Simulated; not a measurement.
Results of a calculation; reference values are marked as such.
All-electron atom: neutral californium in [Rn] 5f10 6d1 7p1 (not the ground configuration).

Code: a radial shooting solver on a logarithmic mesh with Libxc functionals. Model: scalar-relativistic Kohn-Sham, PBE, spin-unpolarised, spherical densities, point nucleus.

Energy parts (hartree):
part                       energy
total                 -32945.5138
kinetic                40018.8004
electron-nucleus      -84575.2553
Hartree                12141.2019
exchange-correlation    -530.2607

Orbitals (lengths in bohr, moments of r in powers of bohr):
orbital	occ.	eigenvalue (hartree)	<r^2>
1s	2	-4991.943	0.0002169
2s	2	-956.6752	0.003215
2p	6	-774.2093	0.002992
3s	2	-246.3541	0.02063
3p	6	-196.5061	0.02279
3d	10	-157.7769	0.01909
4s	2	-65.04655	0.09394
4p	6	-48.82844	0.1119
4d	10	-34.08216	0.1211
4f	14	-18.97977	0.1159
5s	2	-14.84061	0.3873
5p	6	-9.68512	0.4993
5d	10	-4.69566	0.6787
6s	2	-2.11752	1.896
6p	6	-0.93743	3.113
5f	10	-0.19827	1.822
6d	1	-0.06662	16.91
7p	1	-0.06129	42.16

The highest occupied level is 7p at -1.668 eV. Summed over all electrons, <r^2> = 114.4 bohr^2, which gives a Langevin (diamagnetic) susceptibility term of -90.6 x 10^-6 cm^3/mol.

Timing: the run behind this needed 0.31 s (wall time) on one thread (processor not recorded).
